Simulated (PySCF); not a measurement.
Spectrum to structure. Method: PySCF 2.14.0, density-fitted response routines, TDDFT CAM-B3LYP/def2-SVPD, vertical, gas phase, core orbitals frozen in the response. Geometries: GFN2-xTB, one conformer each.

```
state  ν̃ (cm⁻¹)       f  main configurations (H = HOMO, L = LUMO)
   S1      17390  0.0000                                 H→L (99%)
   S2      43520   0.043     H-3→L (35%), H-1→L (27%), H-4→L (23%)
   S3      43650   0.087     H-1→L (50%), H-3→L (15%), H-4→L (12%)
   S4      48500   0.066     H→L+1 (48%), H→L+3 (23%), H→L+2 (12%)
   S5      49610   0.109     H→L+3 (34%), H→L+1 (18%), H→L+2 (14%)
   S6      52110   0.076                  H-2→L (67%), H-3→L (17%)
   S7      52760   0.028     H→L+4 (47%), H→L+6 (16%), H→L+8 (14%)
   S8      55700  0.0035     H-6→L (52%), H-4→L (24%), H-3→L (12%)
```

Question: Which structure fits?
A. `CC(=S)[SiH2]O[SiH3]`
B. `CCCOC`
C. `OCCC1=C[SiH2][SiH2]1`
D. `CCOCC`

Answer: A. Its S1, at 2.16 eV, is the lowest among the candidates; the nearest of the others has S1 at 5.94 eV. S1 is HOMO→LUMO (99%). S1 has the pattern of n→π* at C=S. At the same level the other candidates give, for their lowest levels:
- `CCOCC`: 7.15 eV (f 0.026); 7.95 eV (f 0.000); 8.21 eV (f 0.037); 8.33 eV (f 0.066); 8.78 eV (f 0.002); T1 6.98 eV; HOMO -8.82, LUMO 1.46 eV
- `OCCC1=C[SiH2][SiH2]1`: 5.94 eV (f 0.001); 6.21 eV (f 0.001); 6.36 eV (f 0.029); 6.80 eV (f 0.000); 6.85 eV (f 0.022); T1 4.35 eV; HOMO -9.07, LUMO 0.42 eV
- `CCCOC`: 7.16 eV (f 0.026); 8.00 eV (f 0.000); 8.21 eV (f 0.027); 8.43 eV (f 0.049); 8.47 eV (f 0.012); T1 6.97 eV; HOMO -8.86, LUMO 1.43 eV

Conformer computed: `[CH3:1][C:2](=[S:3])[SiH2:4][O:5][SiH3:6]`: C1–C2–Si4–O5 -12°, C2–Si4–O5–Si6 180°.
Triplets come from the Tamm–Dancoff approximation.

Cost: 4 timed runs behind this (TDDFT CAM-B3LYP/def2-SVPD; inputs of 14 to 17 atoms) took 20 to 73 s of wall time each, on one thread of Arm Neoverse N1 or Arm Neoverse V1 (where recorded). Some hosts were shared with other jobs, which can slow a run.
